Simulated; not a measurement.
A set of 12 reactions (substitution), with CCSD(T)/CBS values in kJ/mol:

```csv
reaction,ΔE
`F[CH2][SnH2][SiH3]` + HCl → `[SiH3][SnH2][CH2]Cl` + H–F,-45.7
`C[Si](N)(F)Cl` + `NCF` → `CNCF` + `N[SiH](F)Cl`,84.7
`CC(C)(C)[O][Ge][F]` + `OCS[SiH3]` → `COCS[SiH3]` + `CC(C)[O][Ge][F]`,50.8
`BCC(F)Br` + `O[SiH3]` → `BCO[SiH3]` + `FCBr`,81.4
`FC[SiH2]S` + `O[SiH3]` → `[SiH3]OC[SiH2]S` + H–F,-10.2
`OCBF` + `O[SiH2]O` → `OCO[SiH2]O` + `BF`,51.4
`BCC(F)Br` + H₂S → `BCC(F)S` + HBr,-10.2
`OC1([SiH3])CC1` + H₂Se → `OC1([SeH])CC1` + SiH₄,23.3
`BCC[SiH2]C` + `CC(N)F` → `CNC(C)F` + `BCC[SiH3]`,70.0
`C[CH2][Mg][OH]` + `C[Si](O)(F)F` → `CCO[Si](C)(F)F` + `[OH][MgH]`,52.9
`CCNCN` + `OCC=S` → `COCC=S` + `CNCN`,58.0
`N=COCN` + H₂Se → `N=COC[SeH]` + NH₃,-14.1
```

Calculated with an electronic-structure code (gas phase, PBE0-D4/def2-TZVP geometries, no zero-point term in ΔE). CCSD(T)/CBS adds triple-zeta CCSD(T) − MP2 to the extrapolated MP2 energy (def2 sets, frozen cores). This one scheme is used for every species. DFT in def2-TZVPP. B3LYP here is the variant with VWN-RPA as its local correlation; programs differ in this. def2 core potentials past Kr. For Br, Ge, Mg, Se, Sn outer-core shells are correlated without core-valence functions, which leaves a few kJ/mol of doubt a bond. Scalar relativity is left out up to krypton. Each species was taken in one conformer, which may not be the lowest. Close contacts that the SMILES don't draw, and that count in the energies: S···B 2.15 Å in `BCC(F)S`.

(1) Give the mean, mean absolute and largest difference (level minus CCSD(T)/CBS, kJ/mol) for: PBE-D4, r2SCAN-D4, B3LYP-D4, B2PLYP, PBE, r2SCAN, PBE0, CCSD/def2-TZVPP, CCSD(T)/def2-TZVPP, HF/def2-QZVPP, SCS-MP2/def2-QZVPP, HF/CBS(def2), MP2/CBS(def2), CCSD/CBS(def2). (An estimate is asked.)

The largest T1 diagnostic in the set is 0.016, for `OCC=S` (customary mark 0.02).

CCSD(T)/CBS is a level of theory with its own doubt, and the functionals carry their triple-zeta basis error, so these figures describe this set and don't rank the functionals.

## Answers

(1) The program gave:
| level | mean | mean absolute | largest |
| --- | --- | --- | --- |
| PBE-D4 | -1.6 | 6.7 | -20.8 |
| r2SCAN-D4 | 0.9 | 5.7 | 14.5 |
| B3LYP-D4 | -1.6 | 7.1 | 14.7 |
| B2PLYP | 0.0 | 5.7 | 13.2 |
| PBE | 0.1 | 7.8 | -17.6 |
| r2SCAN | 1.4 | 6.0 | 15.7 |
| PBE0 | 0.9 | 6.1 | 12.7 |
| CCSD/def2-TZVPP | -0.5 | 4.6 | 9.7 |
| CCSD(T)/def2-TZVPP | -1.7 | 3.2 | 6.9 |
| HF/def2-QZVPP | 0.9 | 17.0 | 47.8 |
| SCS-MP2/def2-QZVPP | -1.4 | 2.4 | 5.1 |
| HF/CBS(def2) | 0.9 | 17.0 | 47.8 |
| MP2/CBS(def2) | 0.2 | 5.5 | -12.4 |
| CCSD/CBS(def2) | 1.1 | 2.1 | 8.1 |

Wall-clock times of runs on species here (2 to 16 atoms): PBE-D4/def2-TZVPP single point (44 runs), 0.2 to 4.2 s each on 2 to 4 threads, plus one NVIDIA H100 GPU for 3 of the runs; r2SCAN-D4/def2-TZVPP single point (44 runs), 0.45 to 8.5 s each on 2 to 4 threads, plus one NVIDIA H100 GPU for 3 of the runs; MP2/def2-QZVPP single point (34 runs), 3.8 to 54 s each on 2 to 4 threads, plus one NVIDIA H100 GPU for 3 of the runs; CCSD(T)/def2-TZVPP single point (44 runs), 0.25 s to 15 min each on 2 to 4 threads, plus one NVIDIA H100 GPU for 4 of the runs. They ran on various AMD EPYC, Arm Neoverse and Intel Xeon processors (where recorded). Some hosts and some GPUs were shared with other jobs. The program was a development build.
